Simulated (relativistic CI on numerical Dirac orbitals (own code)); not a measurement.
**Sensitivity of the levels of No89+ to α and to the nuclear radius**

Method of calculation: Dirac-Coulomb-Breit CI, orbitals from a KLI potential per configuration, derivatives by finite differences, unscaled Slater integrals, QED left out (own radial code, finite nucleus).

Configurations in the expansion (outside the closed core [Ne]): 3s2.3p, 3s2.3d, 3s.3p2, 3p3, 3s.3p.3d, 3p.3d2, 3s.3d2, 3p2.3d. Levels of other configurations are missing.

With x = (α/α₀)² − 1 an excitation energy changes as ω = ω₀ + qx; K = 2q/ω₀ is the relative enhancement. Terms are leading LS components, so labels can repeat. The field-shift factor is F = δν/δ⟨r²⟩ for the transition from the lowest level.

Lowest level 3s2.3p 2P°_1/2.

```csv
Level,ω₀ (cm⁻¹),q (cm⁻¹),K,F (GHz/fm²)
3s.3p2 4P_1/2,2464357,981100,0.796,-111000
3s2.3p 2P°_3/2,14560140,2.266e+07,3.11,-22100
3s.3p2 4P_3/2,16609032,2.352e+07,2.83,-129000
3s.3p2 2D_5/2,16845775,2.354e+07,2.8,-131000
3s2.3d 2D_3/2,16985168,2.326e+07,2.74,-86500
3s.3p2 2P_1/2,17223408,2.36e+07,2.74,-132000
3s2.3d 2D_3/2,17566047,2.329e+07,2.65,-70100
3s.3p.3d 4F°_3/2,19167012,2.376e+07,2.48,-136000
3s.3p.3d 2F°_5/2,19416059,2.377e+07,2.45,-131000
3p3 2P°_3/2,19496254,2.423e+07,2.49,-195000
3s.3p.3d 4D°_1/2,19782695,2.391e+07,2.42,-131000
3s.3p.3d 2P°_3/2,19995897,2.424e+07,2.42,-172000
3s2.3d 2D_5/2,20205858,2.599e+07,2.57,-21900
3p2.3d 2D_3/2,22107965,2.478e+07,2.24,-241000
3s.3p.3d 4P°_5/2,22298940,2.685e+07,2.41,-131000
3s.3p.3d 2F°_7/2,22499169,2.688e+07,2.39,-131000
3s.3p.3d 2F°_5/2,22626687,2.693e+07,2.38,-131000
3s.3p.3d 2P°_3/2,22661778,2.693e+07,2.38,-133000
3p2.3d 2D_5/2,25209212,2.789e+07,2.21,-241000
3s.3p2 4P_5/2,31305902,4.623e+07,2.95,-153000
3s.3p2 2S_1/2,31777650,4.628e+07,2.91,-153000
3s.3p2 2P_3/2,31867714,4.628e+07,2.9,-153000
3p3 2D°_5/2,33767564,4.667e+07,2.76,-190000
```

At this charge energies of transitions that change n are usually good to better than 1 %, and those within a shell (Δn = 0) to a few per cent.
